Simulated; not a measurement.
Initial-state core-level shifts of neutral curium when its valence configuration changes from [Rn] 5f7 6d1 7s2. All-electron calculation, scalar-relativistic Kohn-Sham, SCAN, spin-unpolarised, spherical densities, finite nucleus; meta-GGA in the generalised Kohn-Sham scheme; Fermi nuclear charge, rms radius 5.8153 fm. Program: a radial shooting solver on a logarithmic mesh with Libxc functionals. Shifts are changes of the shell-averaged eigenvalues in eV (positive: less bound); the change of the density at the nucleus, which sets a Mossbauer isomer shift, is in e/bohr^3, on a base of 9.647e+06.

| valence | 4p | 5s | 5d | 6s | density at nucleus |
|---|---|---|---|---|---|
| 5f9 6d1 | +8.698 | +8.595 | +8.150 | +6.082 | -627.3 |
| 5f8 7s2 | +5.052 | +4.983 | +4.689 | +3.372 | -188.2 |
| 5f5 6d1 7s2 7p2 | -17.510 | -17.119 | -16.234 | -12.661 | +546.7 |
| 5f6 6d1 7s2 7p1 | -8.388 | -8.240 | -7.855 | -6.240 | +252.7 |
| 5f8 6d1 7s1 | +5.363 | +5.282 | +5.004 | +3.758 | -373.8 |
| 5f8 6d1 7p1 | +3.889 | +3.790 | +3.499 | +2.198 | -557.4 |
| 5f7 6d3 | +1.180 | +1.140 | +1.157 | +1.205 | -436.9 |
| 5f5 6d2 7s2 7p1 | -14.320 | -13.979 | -13.111 | -9.615 | +475.3 |
| 5f6 6d2 7s2 | -5.388 | -5.264 | -4.877 | -3.271 | +202.4 |

Cost: 10 timed runs behind this took 0.21 to 0.82 s of wall time each (median 0.23 s), on one thread (processor not recorded).
